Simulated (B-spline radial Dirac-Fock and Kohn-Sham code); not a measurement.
How the binding energies of Fm add up

System: atomic fermium, configuration [Rn] 5f13 7s1 (an excited configuration); nuclear rms radius 5.8852 fm (A = 257).

Input of the calculation (task.json; shells as n, l, electrons):

```json
{"items": [{
  "Z": 100,
  "q": 0,
  "cfg": [[1, 0, 2], [2, 0, 2], [2, 1, 6], [3, 0, 2], [3, 1, 6], [3, 2, 10], [4, 0, 2], [4, 1, 6], [4, 2, 10], [4, 3, 14], [5, 0, 2], [5, 1, 6], [5, 2, 10], [5, 3, 13], [6, 0, 2], [6, 1, 6], [7, 0, 1]],
  "A": 257,
  "rrms": 5.8852,
  "do": ["binding"]
}]}
```

Run with: `python xray_run.py task.json out`

These are calculated numbers from a radial B-spline solver; the model is Dirac-Fock (average of configuration) total-energy differences with a finite nucleus, the Breit interaction including its frequency dependence, and self-energy and vacuum-polarisation corrections. No correlation. Energies are counted from the vacuum level. Subshells whose hole state is unreliable or did not converge are left out.

All terms are in eV, carry their sign (relaxation lowers the binding energy) and add up to the binding energy; ⟨r⟩ is the mean radius of the orbital in the initial state.

| subshell | −ε (Koopmans) | relaxation | Gaunt | retardation | QED | binding energy | ⟨r⟩ (bohr) |
| --- | --- | --- | --- | --- | --- | --- | --- |
| K (1s) | 143025.4 | -117.58 | -714.89 | 69.69 | -346.18 | 141916.4 | 0.012 |
| L1 (2s) | 27798.0 | -72.28 | -91.24 | 7.36 | -60.65 | 27581.2 | 0.049 |
| L2 (2p1/2) | 26863.3 | -78.77 | -152.49 | 13.37 | -7.49 | 26637.9 | 0.040 |
| L3 (2p3/2) | 21011.3 | -70.81 | -91.82 | 22.98 | -8.52 | 20863.1 | 0.051 |
| M1 (3s) | 7286.3 | -43.72 | -18.88 | 1.60 | -14.21 | 7211.1 | 0.129 |
| M2 (3p1/2) | 6858.2 | -45.57 | -31.11 | 2.17 | -2.21 | 6781.5 | 0.121 |
| M3 (3p3/2) | 5468.4 | -41.13 | -18.20 | 4.80 | -2.40 | 5411.5 | 0.141 |
| M4 (3d3/2) | 4807.7 | -45.20 | -13.84 | 1.42 | 0.89 | 4751.0 | 0.121 |
| M5 (3d5/2) | 4542.4 | -43.80 | -9.81 | 1.54 | 0.26 | 4490.6 | 0.127 |
| N1 (4s) | 1986.6 | -23.52 | -4.63 | 0.40 | -3.90 | 1955.0 | 0.279 |
| N2 (4p1/2) | 1787.0 | -23.80 | -7.67 | 0.51 | -0.53 | 1755.5 | 0.276 |
| N3 (4p3/2) | 1405.4 | -21.41 | -4.05 | 1.21 | -0.60 | 1380.6 | 0.314 |
| N4 (4d3/2) | 1091.7 | -21.89 | -2.49 | 0.22 | 0.26 | 1067.8 | 0.308 |
| N5 (4d5/2) | 1023.6 | -21.22 | -1.50 | 0.26 | 0.10 | 1001.2 | 0.318 |
| O1 (5s) | 467.6 | -11.96 | -1.14 | 0.10 | -1.04 | 453.5 | 0.572 |
| O2 (5p1/2) | 383.4 | -11.58 | -1.82 | 0.11 | -0.12 | 370.0 | 0.590 |
| O3 (5p3/2) | 285.6 | -9.95 | -0.86 | 0.29 | -0.14 | 274.9 | 0.668 |
| O4 (5d3/2) | 160.5 | -8.89 | -0.38 | 0.03 | 0.07 | 151.3 | 0.734 |
| O5 (5d5/2) | 145.4 | -8.32 | -0.17 | 0.04 | 0.03 | 137.0 | 0.762 |
| O6,7 (5f) | 6.49 | -4.88 | 0.10 | -0.02 | 0.03 | 1.73 | 1.192 |
| P2 (6p1/2) | 39.31 | -2.93 | -0.28 | 0.01 | -0.01 | 36.10 | 1.432 |
| P3 (6p3/2) | 23.66 | -1.96 | -0.10 | 0.04 | -0.01 | 21.63 | 1.744 |
| Q1 (7s) | 4.58 | -0.04 | -0.01 | 0.00 | -0.01 | 4.52 | 4.686 |

For the deepest level, K (1s), the Breit terms make up -0.455 % of the binding energy, QED -0.244 % and orbital relaxation -0.083 %.

Spin-orbit splittings: 2p 5774.8 eV, 3p 1370.0 eV, 3d 260.4 eV, 4p 375.0 eV, 4d 66.61 eV, 5p 95.05 eV, 5d 14.29 eV.
